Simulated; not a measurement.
The numbers below are computed, except where a source is named.
Spin polarisation of the 6p5 shell in At. Start: [Hg] 6p(up 2.5, down 2.5); electrons of 6p are moved from spin down to spin up, other shells keep equal spins. Code: a radial shooting solver on a logarithmic mesh with Libxc functionals. Model: non-relativistic Kohn-Sham, TPSS, spin-polarised, spherical densities, point nucleus; meta-GGA in the generalised Kohn-Sham scheme.

moment (Bohr magnetons) = 0: E - E(0) (eV) 0.000; e(6p up) (eV) -6.878; e(6p down) (eV) -6.878; 6s down minus up (eV) 0.000
moment (Bohr magnetons) = 0.25: E - E(0) (eV) -0.010; e(6p up) (eV) -6.953; e(6p down) (eV) -6.800; 6s down minus up (eV) 0.154
moment (Bohr magnetons) = 0.5: E - E(0) (eV) -0.038; e(6p up) (eV) -7.025; e(6p down) (eV) -6.720; 6s down minus up (eV) 0.309
moment (Bohr magnetons) = 0.75: E - E(0) (eV) -0.086; e(6p up) (eV) -7.095; e(6p down) (eV) -6.636; 6s down minus up (eV) 0.464
moment (Bohr magnetons) = 1: E - E(0) (eV) -0.153; e(6p up) (eV) -7.162; e(6p down) (eV) -6.550; 6s down minus up (eV) 0.620

At moment 1 the spin-polarisation energy is -0.153 eV and the 6p exchange splitting 0.612 eV, that is 0.612 eV per Bohr magneton; E = -I m^2/4 would give I = 0.611 eV.

Time and hardware: 5 timed runs behind this took 0.23 s of wall time each, on one thread (processor not recorded).
